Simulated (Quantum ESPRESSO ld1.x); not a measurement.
Md XXIII, 79 electrons, occupied as [Xe] 4f14 5d10 6s1. Calculated with ld1.x of Quantum ESPRESSO 7.5: Dirac Kohn-Sham, relativistic LDA (MacDonald-Vosko exchange, VWN5 correlation), spin-unpolarised, spherical densities, point nucleus.

Radial electron density D(r) = 4 pi r^2 rho(r):

```
   r/bohr * D(r) (the largest magnitude, 199, reaches the edge; | marks zero)
 0.002327 |                         *
 0.003079 |                               *
 0.004074 |                                      *
  0.00539 |                                           *
 0.007132 |                                             *
 0.009437 |                                           *
  0.01249 |                                        *
  0.01652 |                                      *
  0.02186 |                                           *
  0.02892 |                                                   *
  0.03827 |                                                      *
  0.05063 |                                                *
    0.067 |                                            *
  0.08864 |                                                   *
   0.1173 |                                                   *
   0.1552 |                                      *
    0.207 |                                    *
   0.2739 |                                       *
   0.3624 |                        *
   0.4794 |             *
   0.6344 |           *
   0.8394 |     *
    1.111 |*
    1.469 *
    1.944 *
```

D(r) has 4 maxima, at r = 0.00731, 0.0368, 0.103, 0.251 bohr, and minima at 0.0157, 0.0644, 0.181 bohr, inside which lie 2.12, 10.76, 30.13 electrons.

The run behind this took 0.89 s on one thread of Intel Xeon at 2.6 GHz. The host was shared with other jobs.
